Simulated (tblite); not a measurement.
Compound: C6H5BrN (doublet state).
Atom-mapped SMILES: `[CH2:1]=[C:2]([Br:3])[CH2:4]/[CH:5]=[C:6]\[C:7]#[N:8]` (hydrogens: H9, H10 on C1; H11, H12 on C4; H13 on C5)
Bond orders are those of one Lewis drawing.

Computed with GFN2-xTB (tblite), gas phase: L-BFGS steps from a force-field or distance-geometry start until the largest atomic force falls under 0.01 eV/Å.

Step 53: E = -604.8268 eV
```
atom  x, y, z in Å  |  force x, y, z in eV/Å
C1      2.0651   -0.5917    0.7286   -0.046   0.020   0.014
C2      1.3529    0.2037   -0.0492   -0.005   0.023   0.036
Br3     1.7747    2.0736   -0.1404    0.047   0.008  -0.009
C4      0.2013   -0.2037   -0.9148    0.040  -0.030  -0.007
C5     -1.0136    0.6657   -0.6507    0.023  -0.019  -0.006
C6     -1.9859    0.3290    0.1334   -0.051  -0.039   0.040
C7     -2.8785   -0.2165    0.9423   -0.112  -0.040   0.036
N8     -3.6951   -0.6755    1.6427    0.137   0.069  -0.084
H9      1.8492   -1.6456    0.7908   -0.018   0.034   0.003
H10     2.8822   -0.2285    1.3287   -0.016  -0.007  -0.046
H11    -0.0380   -1.2486   -0.7140    0.017  -0.037  -0.012
H12     0.4836   -0.0911   -1.9653   -0.021   0.004  -0.016
H13    -1.0024    1.6299   -1.1500    0.005   0.013   0.050
```

Step 54: E = -604.8290 eV
```
atom  x, y, z in Å  |  force x, y, z in eV/Å
C1      2.0574   -0.5885    0.7340   -0.036   0.005  -0.002
C2      1.3539    0.2053   -0.0534    0.015   0.019   0.017
Br3     1.8011    2.0681   -0.1674    0.031   0.007  -0.015
C4      0.1998   -0.2016   -0.9160    0.024  -0.015   0.036
C5     -1.0125    0.6698   -0.6425    0.026  -0.012  -0.035
C6     -1.9867    0.3396    0.1418   -0.073  -0.091   0.009
C7     -2.8820   -0.2246    0.9360   -0.079  -0.040   0.102
N8     -3.6901   -0.7005    1.6351    0.142   0.090  -0.127
H9      1.8304   -1.6394    0.8076   -0.018   0.038   0.009
H10     2.8819   -0.2278    1.3252   -0.022  -0.007  -0.030
H11    -0.0391   -1.2458   -0.7117    0.013  -0.040  -0.023
H12     0.4781   -0.0890   -1.9682   -0.036   0.006   0.009
H13    -0.9968    1.6352   -1.1381    0.013   0.041   0.049
```

Step 55: E = -604.8309 eV
```
atom  x, y, z in Å  |  force x, y, z in eV/Å
C1      2.0497   -0.5854    0.7392   -0.029   0.001  -0.004
C2      1.3572    0.2065   -0.0595    0.022   0.010   0.004
Br3     1.8324    2.0607   -0.2004    0.016   0.002  -0.019
C4      0.1988   -0.1986   -0.9168    0.009   0.003   0.054
C5     -1.0110    0.6738   -0.6328    0.010  -0.007  -0.040
C6     -1.9860    0.3458    0.1519   -0.058  -0.108  -0.038
C7     -2.8845   -0.2331    0.9323    0.026  -0.004   0.069
N8     -3.6877   -0.7264    1.6231    0.048   0.052  -0.066
H9      1.8086   -1.6320    0.8293   -0.015   0.044   0.007
H10     2.8806   -0.2261    1.3218   -0.018  -0.011  -0.014
H11    -0.0400   -1.2425   -0.7118    0.011  -0.044  -0.027
H12     0.4709   -0.0834   -1.9706   -0.044   0.003   0.024
H13    -0.9935    1.6414   -1.1234    0.022   0.058   0.050
```

Task: Estimate the geometry and energy of step 56. (The exact step hangs on the optimiser's Hessian estimate; all steps are aligned on step 55, rigid shifts and turns removed.)

Result: E = -604.8330 eV, largest force 0.127 eV/Å
```
atom  x, y, z in Å  |  force x, y, z in eV/Å
C1      2.0388   -0.5813    0.7459   -0.031   0.004   0.002
C2      1.3639    0.2086   -0.0700    0.019  -0.012   0.001
Br3     1.8787    2.0489   -0.2521    0.002  -0.014  -0.020
C4      0.1969   -0.1933   -0.9161   -0.012   0.015   0.052
C5     -1.0083    0.6814   -0.6182    0.005   0.004  -0.046
C6     -1.9834    0.3516    0.1659   -0.025  -0.088  -0.088
C7     -2.8844   -0.2440    0.9293    0.043  -0.044   0.079
N8     -3.6840   -0.7673    1.6013    0.006   0.057  -0.033
H9      1.7737   -1.6201    0.8626   -0.004   0.071  -0.004
H10     2.8775   -0.2247    1.3182   -0.004  -0.021   0.005
H11    -0.0423   -1.2372   -0.7096    0.014  -0.029  -0.036
H12     0.4572   -0.0742   -1.9727   -0.044  -0.011   0.032
H13    -0.9889    1.6523   -1.1020    0.032   0.067   0.057
```

The energy changes by -0.0021 eV. The first-order estimate −F·Δx gives -0.0030 eV and the mean of the old and new forces, exact on a quadratic surface, -0.0021 eV. The step makes an angle of 83° with the force vector and moves no atom by more than 0.070 Å.

What follows is the cost of the whole relaxation. Hardware: an Arm Neoverse V1 with one thread, no GPU, shared host with 32 logical CPUs at a one-minute load of 25. Cost: 0.81 s.
